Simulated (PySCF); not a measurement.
CH₅AlF₂S, neutral, multiplicity 1. Atoms are numbered in the order given.

```xyz
10

Al     0.1710    -0.6713     0.0000
F      1.0789    -0.5187    -1.4053
F      1.0789    -0.5187     1.4053
C     -1.4990    -1.6546     0.0000
H     -2.1045    -1.4214     0.8917
H     -2.1045    -1.4214    -0.8917
H     -1.3229    -2.7439     0.0000
S     -0.4961     1.8413     0.0000
H      0.4096     2.0587    -0.9839
H      0.4096     2.0587     0.9839
```

Coordinates come from a B3LYP-D3(BJ)/def2-SVP optimisation. The structure was generated by enumeration; whether it is a known compound was not checked.

Calculation: PBE0/pcSseg-1 run with PySCF.

GIAO shieldings, no solvent; atoms alike by connectivity are averaged. δ = σ(ref) − σ: ¹⁹F against CFCl3 (σ = 167.2 ppm); ¹³C against TMS (σ = 186.3 ppm); ¹H against TMS (σ = 31.56 ppm); ³³S against H2S (σ = 716.7 ppm), references at their B3LYP-D3(BJ)/def2-TZVP geometries, non-relativistic.

```json
[
 {"nucleus": "¹⁹F", "atoms": "F2, F3", "count": "2", "δ (ppm)": "-166.7"},
 {"nucleus": "¹³C", "atoms": "C4", "count": "1", "δ (ppm)": "-12.8"},
 {"nucleus": "¹H", "atoms": "H9, H10", "count": "2", "δ (ppm)": "3.07"},
 {"nucleus": "¹H", "atoms": "H5, H6, H7", "count": "3", "δ (ppm)": "-0.13"},
 {"nucleus": "³³S", "atoms": "S8", "count": "1", "δ (ppm)": "47.9"}
]
```
